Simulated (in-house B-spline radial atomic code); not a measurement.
Whole-atom quantities along the 19-electron series, configuration [Ar] 3d1. Breit and QED terms are first order and not part of the total energy; the density at the nucleus is averaged over the nuclear charge. Computed with an all-electron radial atomic-structure program (B-spline basis): Dirac-Hartree-Fock, average of the configuration, finite nuclei.

| ion | Z | E/Z² (Eh) | Σ<r²> (bohr²) | n(0)/Z³ (bohr⁻³) | Lamb diamagnetic shielding (ppm) | repulsion over attraction | Breit energy (eV) | self-energy (eV) | vacuum polarisation (eV) | Dirac less non-relativistic energy (Eh) |
| --- | --- | --- | --- | --- | --- | --- | --- | --- | --- | --- |
| Lu52+ | 71 | -2.3761 | 0.44381 | 2.8651 | 6731.47 | 0.050036 | 352.99 | 324.47 | -56.117 | -701.29 |
| Hf53+ | 72 | -2.3844 | 0.42856 | 2.9814 | 6860.37 | 0.049279 | 369.72 | 342.09 | -60.027 | -746.25 |
| Ta54+ | 73 | -2.3927 | 0.41401 | 3.0992 | 6990.92 | 0.048539 | 387.01 | 360.5 | -64.176 | -793.49 |
| W55+ | 74 | -2.4011 | 0.40013 | 3.2209 | 7123.2 | 0.047816 | 404.9 | 379.72 | -68.581 | -843.13 |
| Re56+ | 75 | -2.4095 | 0.38687 | 3.3515 | 7257.3 | 0.047108 | 423.38 | 399.79 | -73.262 | -895.27 |
| Os57+ | 76 | -2.4179 | 0.3742 | 3.48 | 7393.23 | 0.046416 | 442.47 | 420.74 | -78.221 | -949.98 |
| Ir58+ | 77 | -2.4264 | 0.36209 | 3.6281 | 7531.18 | 0.045738 | 462.2 | 442.61 | -83.505 | -1007.45 |
| Pt59+ | 78 | ? | ? | ? | ? | ? | ? | ? | ? | ? |
| Au60+ | 79 | -2.4436 | 0.3394 | 3.9352 | 7813.19 | 0.044424 | 503.62 | 489.28 | -95.057 | -1130.92 |
| Hg61+ | 80 | -2.4523 | 0.32877 | 4.0981 | 7957.42 | 0.043787 | 525.34 | 514.15 | -101.37 | -1197.17 |
| Tl62+ | 81 | -2.4611 | 0.31858 | 4.2753 | 8103.99 | 0.043161 | 547.76 | 540.13 | -108.09 | -1266.62 |
| Pb63+ | 82 | -2.4699 | 0.3088 | 4.4574 | 8252.91 | 0.042548 | 570.9 | 567.24 | -115.21 | -1339.37 |
| Bi64+ | 83 | -2.4788 | 0.29941 | 4.6515 | 8404.33 | 0.041946 | 594.79 | 595.53 | -122.78 | -1415.58 |
| Po65+ | 84 | -2.4879 | 0.2904 | 4.8478 | 8558.28 | 0.041355 | 619.42 | 625.06 | -130.81 | -1495.33 |
| At66+ | 85 | -2.497 | 0.28174 | 5.0826 | 8715.14 | 0.040773 | 644.85 | 655.86 | -139.4 | -1578.97 |
| Rn67+ | 86 | -2.5062 | 0.27341 | 5.252 | 8874.2 | 0.040204 | 671.04 | 687.99 | -148.36 | -1666.08 |
| Fr68+ | 87 | ? | ? | ? | ? | ? | ? | ? | ? | ? |
| Ra69+ | 88 | -2.525 | 0.25769 | 5.7485 | 9202.24 | 0.03909 | 726 | 756.55 | -168.28 | -1853.28 |
| Ac70+ | 89 | ? | ? | ? | ? | ? | ? | ? | ? | ? |
| Th71+ | 90 | -2.5444 | 0.24311 | 6.2855 | 9542.99 | 0.038012 | 784.44 | 831.32 | -190.76 | -2057.98 |

Question: Fill in the row of Pt59+.

Answer: E/Z² (Eh): -2.435; Σ<r²> (bohr²): 0.3505; n(0)/Z³ (bohr⁻³): 3.7758; Lamb diamagnetic shielding (ppm): 7671.11; repulsion over attraction: 0.045075; Breit energy (eV): 482.58; self-energy (eV): 465.44; vacuum polarisation (eV): -89.104; Dirac less non-relativistic energy (Eh): -1067.71.

Question: Fill in the row of Fr68+.

Answer: E/Z² (Eh): -2.5156; Σ<r²> (bohr²): 0.2654; n(0)/Z³ (bohr⁻³): 5.4985; Lamb diamagnetic shielding (ppm): 9036.72; repulsion over attraction: 0.039642; Breit energy (eV): 698.1; self-energy (eV): 721.53; vacuum polarisation (eV): -158.02; Dirac less non-relativistic energy (Eh): -1757.6.

Question: Fill in the row of Ac70+.

Answer: E/Z² (Eh): -2.5347; Σ<r²> (bohr²): 0.25026; n(0)/Z³ (bohr⁻³): 6.0556; Lamb diamagnetic shielding (ppm): 9371.35; repulsion over attraction: 0.038545; Breit energy (eV): 754.8; self-energy (eV): 793.14; vacuum polarisation (eV): -179.29; Dirac less non-relativistic energy (Eh): -1953.62.

Question: With what power of Z does the column «Breit energy (eV)» change over this range?

Answer: A fit of the logarithm of its size against log Z from Z = 71 to 90 has slope 3.37.

Run times: 40 timed runs behind this took 0.03 to 1.2 s of wall time each (median 0.25 s), on one thread (processor not recorded).
